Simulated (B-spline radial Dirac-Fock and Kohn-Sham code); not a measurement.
# Form factor and incoherent scattering function of Yb⁵⁰⁺

System: Yb⁵⁰⁺, configuration 1s2 2s2 2p6 3s2 3p6 3d2.

Method: Dirac-Fock orbitals of the configuration average with a finite nucleus. Computed with a B-spline atomic structure program. f₀ is the Fourier transform of the spherical electron density, S the Waller-Hartree incoherent function, and s = sin θ/λ. The electron scattering factor follows from the Mott-Bethe formula f_e = 0.023934 Å⁻¹·(Z − f₀)/s².

| s (Å⁻¹) | f₀ | S | f_e (Å) |
| --- | --- | --- | --- |
| 0 | 20.000 | 0.000 | – |
| 0.08 | 19.976 | 0.024 | 187.073 |
| 0.1 | 19.963 | 0.038 | 119.758 |
| 0.12 | 19.947 | 0.054 | 83.192 |
| 0.15 | 19.917 | 0.084 | 53.275 |
| 0.18 | 19.881 | 0.121 | 37.023 |
| 0.23 | 19.806 | 0.197 | 22.710 |
| 0.28 | 19.713 | 0.291 | 15.352 |
| 0.34 | 19.580 | 0.425 | 10.439 |
| 0.42 | 19.364 | 0.641 | 6.870 |
| 0.51 | 19.073 | 0.930 | 4.686 |
| 0.63 | 18.611 | 1.381 | 3.099 |
| 0.77 | 17.979 | 1.988 | 2.100 |
| 0.94 | 17.102 | 2.808 | 1.433 |
| 1.15 | 15.902 | 3.894 | 0.979 |
| 1.42 | 14.272 | 5.311 | 0.661 |
| 1.74 | 12.373 | 6.901 | 0.456 |
| 2.13 | 10.320 | 8.603 | 0.315 |
| 2.61 | 8.367 | 10.307 | 0.217 |
| 3.21 | 6.778 | 11.930 | 0.147 |
| 3.93 | 5.676 | 13.369 | 0.100 |
| 4.82 | 4.769 | 14.713 | 0.067 |
| 5.92 | 3.781 | 15.979 | 0.045 |

f₀ starts at the number of electrons, 20, and has fallen to half at s ≈ 2.21 Å⁻¹. The sum of ⟨r²⟩ over the electrons is 0.5014 bohr². For an ion f_e diverges as s goes to zero, because of the net charge.
